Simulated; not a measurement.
```yaml
crystal:
  periodic: [false, false, false]
  atoms:
    - {symbol: Ga, position_ang: [-1.538826, 0.244114, 1.495246]}
    - {symbol: C, position_ang: [-1.277033, 2.108966, 2.025948]}
    - {symbol: C, position_ang: [-1.981338, -1.434184, 2.392938]}
    - {symbol: Sb, position_ang: [1.577918, -0.348752, 1.191615]}
    - {symbol: Ga, position_ang: [0.975658, -0.182148, -1.862048]}
    - {symbol: C, position_ang: [1.768746, 1.593648, -2.091624]}
    - {symbol: C, position_ang: [1.491581, -2.022715, -2.278827]}
    - {symbol: Sb, position_ang: [-1.621921, 0.047215, -1.190550]}
    - {symbol: H, position_ang: [-2.266514, 2.597569, 2.041124]}
    - {symbol: H, position_ang: [-0.847921, 2.177126, 3.037355]}
    - {symbol: H, position_ang: [-0.641313, 2.669486, 1.324220]}
    - {symbol: H, position_ang: [-1.574782, -1.453490, 3.415546]}
    - {symbol: H, position_ang: [-3.081230, -1.497903, 2.459450]}
    - {symbol: H, position_ang: [-1.629117, -2.319821, 1.844099]}
    - {symbol: H, position_ang: [2.762743, 0.722186, 1.780892]}
    - {symbol: H, position_ang: [2.332477, -1.765755, 1.759013]}
    - {symbol: H, position_ang: [1.540891, 1.929358, -3.118457]}
    - {symbol: H, position_ang: [2.863646, 1.559449, -1.979589]}
    - {symbol: H, position_ang: [1.356908, 2.341944, -1.397601]}
    - {symbol: H, position_ang: [0.951485, -2.768388, -1.676584]}
    - {symbol: H, position_ang: [2.576074, -2.169129, -2.155525]}
    - {symbol: H, position_ang: [1.240824, -2.201882, -3.339518]}
    - {symbol: H, position_ang: [-2.374214, 1.375861, -1.914924]}
    - {symbol: H, position_ang: [-2.604709, -1.202776, -1.762190]}
basis:
  gaussian: {orbitals: def2-TZVP, initial_orbitals: start.molden}
total_charge: 1
magnetization: {spin_polarized: true, initial_magnetization: 1}
hamiltonian: {xc: pbe0, dispersion: d4}
scf: {omitted_lower_state_checks: [starts]}
output: {orbitals: {seedname: orbitals}}
```

The file start.molden holds the orbitals of an earlier run on this structure, at another level or in another basis.

```sh
$ dft run in.yaml --threads 4 --pin off --events-out ev --progress --plain --max-ram 6963MiB
```

Q: Does this run fit into the memory that it is given?

A: No. It has 416 basis functions, and the program plans for 7.28 GiB where 6.79 GiB are given.

Time and hardware: the PBE0-D4/def2-TZVP single point behind this (24 atoms in its input) lasted 6.5 s of wall time on 4 threads of Arm Neoverse V2. The host was shared, and the program was a development build.
